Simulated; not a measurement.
Correlation energies from several functionals, in hartree. Species: Re [Xe] 4f14 5d5 6s2; Au+ [Xe] 4f14 5d10; Eu+ [Xe] 4f7 6s1; Mc [Rn] 5f14 6d10 7s2 7p3; Ac2+ [Rn] 7s1. Method: non-relativistic Kohn-Sham, PBE, spin-polarised, spherical densities, point nucleus; computed with a radial shooting solver on a logarithmic mesh with Libxc functionals. Every spin shell is full or empty, so the densities are truly spherical. Functionals are evaluated on that one density, not self-consistently.

functional	Re	Au+	Eu+	Mc	Ac2+
PW92	-7.6678	-8.1735	-6.1351	-12.518	-9.2125
VWN5	-7.7000	-8.2070	-6.1615	-12.566	-9.2489
PZ	-7.6677	-8.1797	-6.1277	-12.535	-9.2236
Wigner	-3.9486	-4.2345	-3.2316	-6.1785	-4.6895
Chachiyo	-7.5774	-8.0836	-6.0525	-12.395	-9.1163
PBE	-4.4751	-4.8160	-3.4994	-7.6186	-5.4383
PBEsol	-5.0207	-5.3874	-3.9423	-8.4608	-6.0819
P86	-5.0398	-5.4045	-3.9534	-8.5161	-6.1158
PW91	-4.8066	-5.1648	-3.7719	-8.1368	-5.8345
AM05	-7.2157	-7.7022	-5.7469	-11.885	-8.6955
TPSS	-4.4725	-4.8136	-3.4991	-7.6107	-5.4339
SCAN	-4.5381	-4.8464	-3.5394	-7.6690	-5.4759
r2SCAN	-4.5552	-4.8593	-3.5557	-7.6711	-5.4966
B95	-5.5422	-5.9658	-4.3199	-9.5406	-6.7952
Tao-Mo	-4.3703	-4.7083	-3.4036	-7.4853	-5.3214

Time and hardware: 5 timed runs behind this needed 0.38 to 0.56 s of wall time each (median 0.44 s), on one thread (processor not recorded).
